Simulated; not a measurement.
The structure below was handed to an optimiser as a first guess. H9Si4 (intended: SMILES [SiH3][SiH][SiH2][SiH3]), torsions set: Si1-Si2-Si3-Si4 = 90 deg, Si2-Si3-Si4-H11 = 60 deg.

```xyz
13

Si     2.3387     1.6363    -0.0262
Si     1.3093    -0.3918    -0.3453
Si    -0.6484    -1.0997     0.6511
Si    -2.5741    -0.5847    -0.5255
H      3.7154     1.6511    -0.5285
H      2.4212     2.1017     1.3678
H      1.6095     2.6859    -0.7487
H      2.3329    -1.4675    -0.3572
H     -0.5611    -2.5609     0.8480
H     -0.8053    -0.6075     2.0380
H     -2.6367    -1.1593    -1.8686
H     -3.7655    -1.0650     0.1825
H     -2.7359     0.8611    -0.6874
```
Charge 0, spin multiplicity 2.

Level of theory: PBE0/def2-TZVP, unrestricted as run.

After 36 energy evaluations the energy has fallen by 3.26 kcal/mol and the intended bonds are there. The end point (C1): minimum. The set torsions now read 48, 59°.

Final geometry:
Bonds (Å): Si1–Si2 2.326, Si1–H5 1.487, Si1–H6 1.490, Si1–H7 1.487, Si2–Si3 2.327, Si2–H8 1.492, Si3–Si4 2.341, Si3–H9 1.490, Si3–H10 1.493, Si4–H11 1.487, Si4–H12 1.488, Si4–H13 1.488; angles (°): Si2–Si1–H5 109.6, Si2–Si1–H6 112.4, Si2–Si1–H7 108.9, H5–Si1–H6 108.4, H5–Si1–H7 109.0, H6–Si1–H7 108.4, Si1–Si2–Si3 118.4, Si1–Si2–H8 113.0, Si3–Si2–H8 113.5, Si2–Si3–Si4 110.4, Si2–Si3–H9 108.7, Si2–Si3–H10 111.4, Si4–Si3–H9 109.5, Si4–Si3–H10 109.2, H9–Si3–H10 107.6, Si3–Si4–H11 110.1, Si3–Si4–H12 110.5, Si3–Si4–H13 110.1, H11–Si4–H12 108.8, H11–Si4–H13 108.6, H12–Si4–H13 108.6.

Another start of this set ends 0.73 kcal/mol lower at this level (same bonds; that end against this one: another conformation, Si–Si–Si–Si torsions −70° against +48°; C1). At the end point <S²> = 0.76. Bonds are judged by distance (1.2 times the sum of covalent radii, 1.32 for bridging hydrogen, 1.5 where pieces are held stiffly; atoms across a flat four-ring of two O, N, S or halogen bridges, and doubly bridged s-block atoms, are not joined).
